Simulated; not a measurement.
No3+, 99 electrons, occupied as [Hg] 5f13 6p5 6f1 (not the ground configuration). All-electron calculation, Dirac Kohn-Sham, LDA (Slater exchange, Perdew-Wang correlation), spin-unpolarised, spherical densities, finite nucleus; open shells fill j = l - 1/2 first; Fermi nuclear charge, rms radius 5.9 fm (estimated from 0.836 A^(1/3) + 0.57 fm). Program: a radial shooting solver on a logarithmic mesh with Libxc functionals.

Radial electron density D(r) = 4 pi r^2 rho(r):

```
   r/bohr * D(r) (the largest magnitude, 201, reaches the edge; | marks zero)
 0.001529 |                 *
 0.001809 |                    *
 0.002122 |                        *
 0.002491 |                           *
 0.002946 |                               *
 0.003458 |                                   *
  0.00409 |                                       *
   0.0048 |                                          *
 0.005632 |                                            *
 0.006663 |                                             *
 0.007819 |                                             *
 0.009176 |                                            *
  0.01085 |                                          *
  0.01274 |                                        *
  0.01495 |                                       *
  0.01768 |                                       *
  0.02075 |                                          *
  0.02435 |                                              *
  0.02881 |                                                   *
   0.0338 |                                                      *
  0.03967 |                                                      *
  0.04693 |                                                  *
  0.05507 |                                              *
  0.06462 |                                            *
  0.07644 |                                               *
  0.08971 |                                                    *
   0.1061 |                                                      *
   0.1245 |                                                 *
   0.1461 |                                         *
   0.1729 |                                   *
   0.2029 |                                     *
   0.2381 |                                        *
   0.2816 |                                      *
   0.3305 |                             *
   0.3878 |                   *
   0.4588 |               *
   0.5384 |              *
   0.6318 |              *
   0.7474 |           *
    0.877 |        *
    1.029 |      *
    1.218 |    *
    1.429 |  *
    1.677 | *
    1.983 |*
    2.328 *
    2.753 *
    3.231 *
    3.792 *
    4.485 *
    5.263 *
    6.177 *
    7.307 *
    8.575 *
    10.06 *
     11.9 *
```

D(r) has 5 maxima, at r = 0.00716, 0.0360, 0.102, 0.246, 0.547 bohr, and minima at 0.0156, 0.0631, 0.178, 0.521 bohr, inside which lie 2.14, 10.70, 30.37, 64.64 electrons.

Cost: the calculation behind this took 0.3 s of wall time on one thread (processor not recorded).
